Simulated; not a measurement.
Reactions of CH₆SSeSi, SMILES `C[SiH](S)[SeH]`.

Isolated molecules relaxed with PBE0-D4/def2-TZVP; ΔE leaves out vibrations. CCSD(T)/CBS adds triple-zeta CCSD(T) − MP2 to the extrapolated MP2 energy (def2 sets, frozen cores). Elements past krypton have def2 core potentials. For Se, W outer-core shells are correlated without core-valence functions, which leaves a few kJ/mol of doubt a bond. Scalar relativity is left out up to krypton. Each species was taken in one conformer, which may not be the lowest.

Question: Order these by ΔE at CCSD(T)/CBS, lowest first. (Estimate.)
A. `C[SiH](S)[SeH]` + `C=CNC` → `C=CN(C)C` + `S[SiH2][SeH]`
B. `C[SiH](S)[SeH]` + `COCF` → `C[SiH](F)S` + `COC[SeH]`
C. `C[SiH](S)[SeH]` + CH₃NH₂ → `CN[SiH](C)S` + H₂Se
D. `C[SiH](S)[SeH]` + `[O]=[W]([OH])([F])=[S]` → `C[O][W](=[O])([F])=[S]` + `S[SiH2][SeH]`
E. `C[SiH](S)[SeH]` + `CC(O)(F)F` → `CC(O)(F)[SeH]` + `C[SiH](F)S`

Answer: B (-88.3 kJ/mol), E (-50.9 kJ/mol), C (+11.1 kJ/mol), A (+65.5 kJ/mol), D (+91.5 kJ/mol).

Largest T1 diagnostic: 0.023, for `[O]=[W]([OH])([F])=[S]`.

Wall-clock times of runs on species here (3 to 14 atoms): PBE0-D4/def2-TZVP relaxation (14 runs), 3.7 s to 3.2 min each; PBE0-D4/def2-TZVP vibrational analysis (11 runs), 4.5 s to 4.4 min each. They ran on 2 to 4 threads of various AMD EPYC and Arm Neoverse processors (where recorded). Some hosts were shared with other jobs. The program was a development build.
